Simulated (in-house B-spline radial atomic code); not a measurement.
Removal energies of one electron outside the [Kr] 4d10 4f14 core along the 61-electron series, with the parts due to correlation (partial-wave tail included) and to Breit and QED terms, both contained in the total; recoil is left out. Computed with a B-spline radial code for spherical atoms: frozen-core Dirac-Hartree-Fock with a screened correlation potential.

| ion | Z | removal energy of 5s1/2 (eV) | correlation part of 5s1/2 (eV) | Breit and QED part of 5s1/2 (eV) | removal energy of 5p1/2 (eV) | correlation part of 5p1/2 (eV) | Breit and QED part of 5p1/2 (eV) |
| --- | --- | --- | --- | --- | --- | --- | --- |
| Po23+ | 84 | 684.79 | 3.078 | -1.1057 | 632.76 | 2.9897 | -0.94969 |
| At24+ | 85 | ? | ? | ? | ? | ? | ? |
| Rn25+ | 86 | 777.7 | 3.104 | -1.2823 | 721.73 | 3.0279 | -1.1129 |
| Fr26+ | 87 | 826.35 | 3.1186 | -1.378 | 768.37 | 3.0492 | -1.2018 |
| Ra27+ | 88 | 876.46 | 3.134 | -1.4786 | 816.46 | 3.0715 | -1.2957 |
| Ac28+ | 89 | 928.06 | 3.1507 | -1.5846 | 866.01 | 3.095 | -1.3949 |
| Th29+ | 90 | 981.14 | 3.1678 | -1.6954 | 917.04 | 3.1194 | -1.4997 |
| Pa30+ | 91 | 1035.76 | 3.1859 | -1.8126 | 969.56 | 3.1446 | -1.6103 |
| U31+ | 92 | 1091.88 | 3.2043 | -1.9344 | 1023.6 | 3.1707 | -1.7268 |
| Np32+ | 93 | ? | ? | ? | ? | ? | ? |
| Pu33+ | 94 | 1208.8 | 3.2435 | -2.1973 | 1136.26 | 3.2249 | -1.979 |
| Am34+ | 95 | 1269.64 | 3.2639 | -2.3382 | 1194.93 | 3.2529 | -2.1152 |
| Cm35+ | 96 | 1332.1 | 3.2851 | -2.4865 | 1255.19 | 3.2816 | -2.2586 |
| Bk36+ | 97 | 1396.18 | 3.3066 | -2.641 | 1317.06 | 3.311 | -2.4095 |
| Cf37+ | 98 | 1461.89 | 3.3284 | -2.8022 | 1380.55 | 3.3408 | -2.5681 |
| Es38+ | 99 | ? | ? | ? | ? | ? | ? |
| Fm39+ | 100 | 1598.38 | 3.3734 | -3.1467 | 1512.54 | 3.4019 | -2.9103 |
| Md40+ | 101 | 1669.2 | 3.397 | -3.3305 | 1581.08 | 3.4334 | -3.0946 |

Problem. Fill in the row of At24+.

Solution. removal energy of 5s1/2 (eV): 730.53; correlation part of 5s1/2 (eV): 3.0904; Breit and QED part of 5s1/2 (eV): -1.1919; removal energy of 5p1/2 (eV): 676.53; correlation part of 5p1/2 (eV): 3.008; Breit and QED part of 5p1/2 (eV): -1.029.

Problem. Fill in the row of Np32+.

Solution. removal energy of 5s1/2 (eV): 1149.58; correlation part of 5s1/2 (eV): 3.2238; Breit and QED part of 5s1/2 (eV): -2.0636; removal energy of 5p1/2 (eV): 1079.16; correlation part of 5p1/2 (eV): 3.1975; Breit and QED part of 5p1/2 (eV): -1.8496.

Problem. Fill in the row of Es38+.

Solution. removal energy of 5s1/2 (eV): 1529.29; correlation part of 5s1/2 (eV): 3.3508; Breit and QED part of 5s1/2 (eV): -2.9709; removal energy of 5p1/2 (eV): 1445.71; correlation part of 5p1/2 (eV): 3.371; Breit and QED part of 5p1/2 (eV): -2.735.

Run times: 18 timed runs behind this needed 1.9 to 5 min of wall time each (median 3.2 min), on one thread (processor not recorded).
